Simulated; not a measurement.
Reactions of BBrFH₂N (`NB(F)Br`).

Gas-phase electronic energies from the program, PBE0-D4/def2-TZVP geometries. CCSD(T)/CBS adds triple-zeta CCSD(T) − MP2 to the extrapolated MP2 energy (def2 sets, frozen cores). This one scheme is used for every species. Elements past krypton have def2 core potentials. For Br, In, Mg, Se, Sn outer-core shells are correlated without core-valence functions, which leaves a few kJ/mol of doubt a bond. Scalar relativity is left out up to krypton. Each species was taken in one conformer, which may not be the lowest.

```json
{"reaction": "`NB(F)Br` + H₂Se → `NB(F)[SeH]` + HBr", "CCSD/CBS(def2) (kJ/mol)": "24", "HF/CBS(def2) (kJ/mol)": "31", "MP2/CBS(def2) (kJ/mol)": "24", "CCSD(T)/CBS(def2) (kJ/mol)": "24"}
{"reaction": "`NB(F)Br` + `C=C([SiH3])[SiH3]` → `FB([SiH3])Br` + `C=C(N)[SiH3]`", "CCSD/CBS(def2) (kJ/mol)": "195", "HF/CBS(def2) (kJ/mol)": "204", "MP2/CBS(def2) (kJ/mol)": "201", "CCSD(T)/CBS(def2) (kJ/mol)": "192"}
{"reaction": "`NB(F)Br` + `[CH3][Mg][F]` → `FB(F)Br` + `[CH3][Mg][NH2]`", "CCSD/CBS(def2) (kJ/mol)": "112", "HF/CBS(def2) (kJ/mol)": "113", "MP2/CBS(def2) (kJ/mol)": "116", "CCSD(T)/CBS(def2) (kJ/mol)": "112"}
{"reaction": "`NB(F)Br` + `OC1(O)BC1` → `NBBr` + `OC1(O)CB1F`", "CCSD/CBS(def2) (kJ/mol)": "14", "HF/CBS(def2) (kJ/mol)": "19", "MP2/CBS(def2) (kJ/mol)": "13", "CCSD(T)/CBS(def2) (kJ/mol)": "12"}
{"reaction": "`NB(F)Br` + `O[SiH2][SiH2][SiH2]Cl` → `O[SiH2]B(F)Br` + `N[SiH2][SiH2]Cl`", "CCSD/CBS(def2) (kJ/mol)": "99", "HF/CBS(def2) (kJ/mol)": "100", "MP2/CBS(def2) (kJ/mol)": "98", "CCSD(T)/CBS(def2) (kJ/mol)": "99"}
{"reaction": "`NB(F)Br` + `[OH][InH][Br]` → `NB(O)F` + `[Br][InH][Br]`", "CCSD/CBS(def2) (kJ/mol)": "-148", "HF/CBS(def2) (kJ/mol)": "-178", "MP2/CBS(def2) (kJ/mol)": "-140", "CCSD(T)/CBS(def2) (kJ/mol)": "-143"}
{"reaction": "`NB(F)Br` + `[SeH][SiH]1[NH][AlH]1` → `NB(F)[SeH]` + `Br[SiH]1[NH][AlH]1`", "CCSD/CBS(def2) (kJ/mol)": "-10", "HF/CBS(def2) (kJ/mol)": "-13", "MP2/CBS(def2) (kJ/mol)": "-10", "CCSD(T)/CBS(def2) (kJ/mol)": "-9"}
{"reaction": "`NB(F)Br` + `[F][Sn]([F])([Br])[Br]` → `NB(Br)Br` + `[F][Sn]([F])([F])[Br]`", "CCSD/CBS(def2) (kJ/mol)": "115", "HF/CBS(def2) (kJ/mol)": "133", "MP2/CBS(def2) (kJ/mol)": "108", "CCSD(T)/CBS(def2) (kJ/mol)": "111"}
{"reaction": "`NB(F)Br` + `COB(C)Br` → `CB(N)F` + `COB(Br)Br`", "CCSD/CBS(def2) (kJ/mol)": "10", "HF/CBS(def2) (kJ/mol)": "15", "MP2/CBS(def2) (kJ/mol)": "9", "CCSD(T)/CBS(def2) (kJ/mol)": "10"}
{"reaction": "`NB(F)Br` + H₂O → `OB(F)Br` + NH₃", "CCSD/CBS(def2) (kJ/mol)": "-11", "HF/CBS(def2) (kJ/mol)": "-18", "MP2/CBS(def2) (kJ/mol)": "-10", "CCSD(T)/CBS(def2) (kJ/mol)": "-12"}
```

Largest T1 diagnostic: 0.014, for `[OH][InH][Br]`.

Wall-clock times of runs on species here (2 to 12 atoms): PBE0-D4/def2-TZVP relaxation (30 runs), 0.8 to 91 s each; PBE0-D4/def2-TZVP vibrational analysis (28 runs), 0.8 s to 5.1 min each. They ran on 2 to 4 threads of various AMD EPYC, Arm Neoverse and Intel Xeon processors (where recorded). Some hosts were shared, and the program was a development build.
